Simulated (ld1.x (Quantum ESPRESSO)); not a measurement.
O: PAW pseudisation with PBE, non-relativistic reference atom.

- Element: oxygen
- Generator: ld1.x (Quantum ESPRESSO) 7.5
- Type: PAW
- Functional: PBE
- Relativity: non-relativistic
- Frozen core: [He]
- Valence charge: 6
- Reference configuration: 2s1.75 2p4.25
- Partial waves: 2s (bound): rcut 0.50, rcutus 0.65 bohr; 2s channel at 0.1 Ry: rcut 0.50, rcutus 0.65 bohr; 2p (bound): rcut 1.85, rcutus 2.15 bohr; 2p channel at 0.2 Ry: rcut 1.85, rcutus 2.15 bohr
- Local potential: all-electron potential smoothed inside 1.70 bohr (lloc = -1)
- Core correction: Bessel-smoothed model core inside 0.30 bohr
- Augmentation charge: BESSEL, radius 0.40 bohr

All-electron outer shells of the reference configuration (PBE, non-relativistic, ld1.x):

| shell | level (eV) | outermost node (bohr) | outermost maximum (bohr) |
| --- | --- | --- | --- |
| 2s | -24.03 | 0.28 | 0.87 |
| 2p | -9.14 | – | 0.82 |

Question: Does the generator finish with these settings?

Answer: Yes, a potential is produced and its reference levels are reproduced.

Question: Is the overlap operator S = 1 + Σ q|β⟩⟨β| positive definite (Bessel basis up to 400 Ry)?

Answer: No: its lowest eigenvalue is -3.644, in the s channel, so the generalised eigenproblem breaks down once the basis is large enough.

Its largest configuration-test error is +628 meV (2s2 2p4). Test run stopped at test 4 of 7 (negative rho), 2 before it not solved. Not counted: 2s2 2p3 (solver errors, printed error -276 eV); 2s2 2p2 (solver errors, printed error -179 eV).

The ghost test of this file was not conclusive. Its overlap operator is not positive definite in a basis up to 400 Ry (lowest eigenvalue s -3.64), so the file is unfit for use: the generalised eigenproblem breaks down once the basis is large enough, and its test numbers describe a broken file.

Timing: the run behind this took 2.9 s of wall time on one thread (processor not recorded).
